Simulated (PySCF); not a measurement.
A calculated (PBE0, PySCF 2.14, x2c-TZVPPall, the spin-free X2C one-electron Hamiltonian (Gaussian nucleus)) atom or ion has these occupied shells.

| shell | electrons | orbital energy (eV) | rms radius, mean of both spins (bohr) |
| --- | --- | --- | --- |
| 1s α | 1 | -93055.4 | 0.0175 |
| 1s β | 1 | -93055.4 | 0.0175 |
| 2s α | 1 | -16832.2 | 0.0706 |
| 2s β | 1 | -16832.2 | 0.0706 |
| 2p α | 3 | -14441.2 | 0.0654 |
| 2p β | 3 | -14441.1 | 0.0654 |
| 3s α | 1 | -4104.4 | 0.180 |
| 3s β | 1 | -4104.4 | 0.180 |
| 3p α | 3 | -3417.5 | 0.183 |
| 3p β | 3 | -3417.4 | 0.183 |
| 3d α | 5 | -2699.9 | 0.168 |
| 3d β | 5 | -2699.8 | 0.168 |
| 4s α | 1 | -964.67 | 0.393 |
| 4s β | 1 | -964.62 | 0.393 |
| 4p α | 3 | -737.30 | 0.420 |
| 4p β | 3 | -737.24 | 0.420 |
| 4d α | 5 | -469.54 | 0.445 |
| 4d β | 5 | -469.50 | 0.445 |
| 4f α | 7 | -179.77 | 0.467 |
| 4f β | 7 | -179.73 | 0.467 |
| 5s α | 1 | -177.69 | 0.860 |
| 5s β | 1 | -177.56 | 0.860 |
| 5p α | 3 | -111.98 | 0.977 |
| 5p β | 3 | -111.85 | 0.977 |
| 5d α | 5 | -35.709 | 1.26 |
| 5d β | 5 | -35.453 | 1.26 |
| 6s α | 1 | -19.091 | 2.20 |
| 6s β | 1 | -17.290 | 2.20 |
| 6p α | 3 | -7.193 | 2.97 |
| 6p β | 1 | -5.896 | 2.97 |

Question: Name the element and its charge.

Answer: Po (polonium, neutral), in [Xe] 4f14 5d10 6s2 6p4, high-spin 3P determinant.
